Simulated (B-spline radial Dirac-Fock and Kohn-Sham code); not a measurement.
**How the binding energies of Sg⁴⁺ add up**

System: Sg⁴⁺, [Rn] 5f14 6d2 (predicted ground configuration); nuclear rms radius 5.9666 fm (A = 269).

Level of theory: Dirac-Fock (average of configuration) total-energy differences with a finite nucleus, the Breit interaction including its frequency dependence, and self-energy and vacuum-polarisation corrections; a radial atomic solver. The model has no electron correlation. Energies are counted from the vacuum level.

All terms are in eV, carry their sign (relaxation lowers the binding energy) and add up to the binding energy; ⟨r⟩ is the mean radius of the orbital in the initial state.

```
  subshell  −ε (Koopmans)  relaxation    Gaunt  retardation      QED  binding energy  ⟨r⟩ (bohr)
    K (1s)       166136.1     -121.46  -885.50        86.11  -429.33        164785.9       0.011
   L1 (2s)        33127.2      -72.50  -117.63         9.79   -78.53         32868.4       0.045
L2 (2p1/2)        32108.1      -79.74  -195.10        15.59   -12.81         31836.1       0.035
L3 (2p3/2)        24131.1      -69.81  -111.90        29.08   -11.49         23967.0       0.048
   M1 (3s)         8861.0      -42.29   -25.06         2.27   -18.13          8777.8       0.118
M2 (3p1/2)         8387.3      -44.39   -40.53         2.51    -3.51          8301.4       0.109
M3 (3p3/2)         6468.1      -38.93   -22.63         6.20    -3.33          6409.4       0.131
M4 (3d3/2)         5743.2      -43.29   -17.61         1.85     1.07          5685.2       0.112
M5 (3d5/2)         5395.5      -41.66   -12.51         2.01     0.28          5343.6       0.118
   N1 (4s)         2526.8      -21.31    -6.33         0.58    -5.07          2494.7       0.253
N2 (4p1/2)         2301.4      -21.71   -10.27         0.59    -0.87          2269.1       0.249
N3 (4p3/2)         1761.5      -18.80    -5.12         1.59    -0.86          1738.3       0.289
N4 (4d3/2)         1410.9      -19.42    -3.27         0.28     0.32          1388.8       0.281
N5 (4d5/2)         1318.4      -18.64    -1.98         0.34     0.12          1298.2       0.292
N6 (4f5/2)          857.4      -20.09    -0.34        -0.12     0.35           837.2       0.273
N7 (4f7/2)          831.2      -19.67     0.25        -0.10     0.25           811.9       0.278
   O1 (5s)          663.5       -9.29    -1.58         0.13    -1.41           651.4       0.510
O2 (5p1/2)          565.1       -9.01    -2.52         0.12    -0.21           553.5       0.523
O3 (5p3/2)          419.5       -7.23    -1.10         0.39    -0.20           411.4       0.603
O4 (5d3/2)          274.2       -6.48    -0.50         0.04     0.10           267.4       0.650
O5 (5d5/2)          252.5       -6.01    -0.21         0.05     0.05           246.4       0.677
O6 (5f5/2)          83.83       -4.26     0.15        -0.04     0.07           79.75       0.841
O7 (5f7/2)          79.91       -4.03     0.24        -0.04     0.05           76.13       0.864
   P1 (6s)          145.9       -2.01    -0.31         0.02    -0.32           143.3       1.092
P2 (6p1/2)          111.2       -1.75    -0.45         0.01    -0.04           108.9       1.177
P3 (6p3/2)          82.92       -1.05    -0.15         0.06    -0.03           81.75       1.406
 P4,5 (6d)          45.17       -0.38    -0.01         0.00     0.01           44.79       1.925
```

For the deepest level, K (1s), the Breit terms make up -0.485 % of the binding energy, QED -0.261 % and orbital relaxation -0.074 %.

Spin-orbit splittings: 2p 7869.1 eV, 3p 1892.0 eV, 3d 341.6 eV, 4p 530.8 eV, 4d 90.59 eV, 4f 25.29 eV, 5p 142.1 eV, 5d 21.02 eV.

Going to the tabulated ground configuration of the next ion removes an electron from P4,5 (6d), computed at 44.79 eV. NIST lists 47.2 ± 0.5 eV as the ionisation energy of this species (semi-empirical), +2.41 eV from the computed value. Where a p, d or f shell is open in either ion the computed value averages over both j values and all terms, while the table refers to the lowest levels; that difference holds spin-orbit splitting (largest in heavy or highly charged ions), term energies where several electrons share open shells, and correlation, and it can reach 10 % or more.
